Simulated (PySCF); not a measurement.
C₆H₈, SMILES C#C[C@H](C)C=C. Heavy atoms are numbered as in [CH:1]#[C:2][C@H:3]([CH3:4])[CH:5]=[CH2:6]. Hydrogens are named by the atom that carries them.

Geometry optimised at PBE0-D3(BJ)/def2-SVP. The structure was generated by enumeration; whether it is a known compound was not checked. The values are those of a single conformer.

These are PBE/def2-TZVP (PySCF) values and carry that method's errors.

ESP charges are fitted to the potential on shells at 1.4 to 2.0 van der Waals radii. Atomic charges (e), one atom of each kind:

```
atom      meta-Löwdin  ESP fit  Löwdin    IAO
--------  -----------  -------  ------  -----
C1 (CH)         -0.23    -0.43   -0.11  -0.26
C2              -0.03    -0.12   -0.08  -0.02
C3 (CH)         -0.07     0.48   -0.27  -0.12
C4 (CH3)        -0.33    -0.64   -0.26  -0.42
C5 (CH)         -0.09    -0.15   -0.16  -0.12
C6 (CH2)        -0.27    -0.51   -0.21  -0.32
H on C1          0.17     0.30    0.13   0.20
H on C3          0.13     0.03    0.18   0.16
H on C4          0.12     0.17    0.13   0.15
H on C5          0.12     0.14    0.15   0.15
H on C6          0.12     0.19    0.12   0.15
```

Question: Give the Mayer and Wiberg (Löwdin basis) orders of the bonds. (Estimate from the structure and the level; the computed values follow.)

Answer: 
```json
[
 {"bond": "C1–C2", "Mayer": "2.63", "Wiberg": "2.94"},
 {"bond": "C2–C3", "Mayer": "1.22", "Wiberg": "1.22"},
 {"bond": "C3–C4", "Mayer": "0.96", "Wiberg": "1.19"},
 {"bond": "C3–C5", "Mayer": "0.97", "Wiberg": "1.14"},
 {"bond": "C5–C6", "Mayer": "1.97", "Wiberg": "2.18"}
]
```
